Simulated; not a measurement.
Species: U+. Configuration: [Rn] 5f3 7s1.75 6d0.25 (fractional occupations, a model configuration).

All-electron calculation, scalar-relativistic Kohn-Sham, r2SCAN, spin-unpolarised, spherical densities, finite nucleus; meta-GGA in the generalised Kohn-Sham scheme; Fermi nuclear charge, rms radius 5.8571 fm. Program: a radial shooting solver on a logarithmic mesh with Libxc functionals.

Energy parts (Ry):
| part | energy |
|---|---|
| total | -55928.9415 |
| kinetic | 65687.4293 |
| electron-nucleus | -141444.2101 |
| Hartree | 20771.4934 |
| exchange-correlation | -943.6541 |

Orbitals (lengths in bohr, moments of r in powers of bohr; r(90%) holds 90 % of the orbital's charge):
orbital  occ.  eigenvalue (Ry)  r(90%)      <r^2>       <r^4>   <1/r>
1s          2        -8530.112  0.0253  0.0002620   1.962e-07   122.6
2s          2        -1598.130  0.0896   0.003912  0.00002686   28.91
2p          6        -1328.504  0.0874   0.003497  0.00002444   24.15
3s          2        -405.0076   0.217    0.02502   0.0009454   10.67
3p          6        -329.8737   0.228    0.02684    0.001128   9.328
3d         10        -264.3274   0.214    0.02238   0.0008733   8.645
4s          2        -104.2400   0.458     0.1156     0.01910   4.649
4p          6        -79.60426   0.497     0.1347     0.02647   4.097
4d         10        -54.61411   0.529     0.1473     0.03342   3.698
4f         14        -28.16932   0.549     0.1473     0.03884   3.351
5s          2        -23.63931   0.944     0.5001      0.3506   2.085
5p          6        -16.04752    1.07     0.6346      0.5757   1.803
5d         10         -7.94086    1.29     0.8875       1.197   1.496
6s          2         -4.12237    2.10      2.439       8.533  0.8912
6p          6         -2.28167    2.60      3.678       20.25  0.7137
5f          3         -0.74199    2.38      2.654       16.24  0.9215
7s       1.75         -0.71755    5.37      15.75       359.0  0.3329
6d       0.25         -0.61390    4.42      9.685       160.1  0.4430

The highest occupied level is 6d at -8.353 eV. The electron density at the nucleus is 6.763e+06 e/bohr^3 (large components only). Summed over all electrons, <r^2> = 83.62 bohr^2, which gives a Langevin (diamagnetic) susceptibility term of -66.2 x 10^-6 cm^3/mol. The density falls to 0.001 e/bohr^3 at r = 4.98 bohr.

The calculation behind this took 0.15 s (wall time) on one thread (processor not recorded).
